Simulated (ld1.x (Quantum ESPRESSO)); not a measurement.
# Scattering properties, ultrasoft potential for Es

```
Element                 : einsteinium
Generator               : ld1.x (Quantum ESPRESSO) 7.5
Type                    : ultrasoft
Functional              : PBE
Relativity              : scalar-relativistic
Frozen core             : [Xe] 4f14 5d10
Valence charge          : 21
Reference configuration : 5f11 6s2 6p6 6d0 7s0 7p0 (charge +2)
Partial waves           : 6s (bound): rcut 1.60, rcutus 1.95 bohr; 7s (bound, empty): rcut 1.60, rcutus 1.95 bohr; 6p (bound): rcut 2.40, rcutus 2.55 bohr; 7p (bound, empty): rcut 2.40, rcutus 2.55 bohr; 6d (bound, empty): rcut 2.50, rcutus 3.05 bohr; 6d channel at 0.65 Ry: rcut 2.50, rcutus 3.05 bohr; 5f (bound): rcut 1.35, rcutus 1.60 bohr; 5f channel at -0.6 Ry: rcut 1.35, rcutus 1.60 bohr
Local potential         : all-electron potential smoothed inside 2.50 bohr (lloc = -1)
Core correction         : a·sin(br)/r model core inside 1.10 bohr
Augmentation charge     : PSQ, inside the norm-conserving radii
```

The phase is arctan(r·u′/u) with u = r·R(r), unwrapped; energies in Ry, scanned from -7 to 5 Ry. A pole is an energy at which the radial function vanishes at the test radius. The pseudo phase is shifted by a multiple of π to meet the all-electron one at the reference energy, and phase errors are pseudo minus all-electron; the curves can meet again beyond the range given. Levels narrower than the energy grid can be missing from the lists of poles.

```json
{"channel": "p", "radius (bohr)": "3.32", "reference energy (Ry)": "-0.73", "poles, all-electron": "-2.81, 1.72", "poles, pseudo": "-2.81, -1.71, 1.49", "unbroken range about the reference energy with phases within 0.05 rad": "-1.6 to 2.5", "phase error 1 Ry above the reference energy (rad)": "-0.024"}
{"channel": "d", "radius (bohr)": "3.32", "reference energy (Ry)": "-0.96", "poles, all-electron": "-0.44, 4.02", "poles, pseudo": "-0.44, 4.24", "unbroken range about the reference energy with phases within 0.05 rad": "above -4.0", "phase error 1 Ry above the reference energy (rad)": "-0.000"}
{"channel": "f", "radius (bohr)": "3.32", "reference energy (Ry)": "-1.40", "poles, all-electron": "-1.37, 2.08", "poles, pseudo": "-1.37, 2.09", "unbroken range about the reference energy with phases within 0.05 rad": "below 3.9", "phase error 1 Ry above the reference energy (rad)": "-0.000"}
```

The ghost test of this file was not conclusive. Its overlap operator is not positive definite in a basis up to 400 Ry (lowest eigenvalue s -0.06, p -0.84, d -0.48), so the file is unfit for use: the generalised eigenproblem breaks down once the basis is large enough, and its test numbers describe a broken file.

Phases in the f channel:

```
E (Ry)  all-electron  pseudo
 -7.00         1.454   1.454
 -6.48         1.449   1.449
 -5.96         1.443   1.443
 -5.44         1.437   1.437
 -4.92         1.430   1.430
 -4.40         1.421   1.421
 -3.88         1.410   1.410
 -3.36         1.397   1.397
 -2.84         1.379   1.379
 -2.32         1.354   1.354
 -1.80         1.308   1.308
 -1.28        -1.765  -1.765
 -0.76        -1.910  -1.910
 -0.24        -2.101  -2.101
  0.28        -2.841  -2.841
  0.80        -4.201  -4.200
  1.32        -4.546  -4.546
  1.84        -4.673  -4.672
  2.36        -4.752  -4.750
  2.88        -4.824  -4.820
  3.40        -4.925  -4.915
  3.92        -5.173  -5.126
  4.44        -6.545  -6.206
  4.96        -7.504  -7.430
```

Cost: the calculation behind this needed 2.8 s on one thread (processor not recorded).
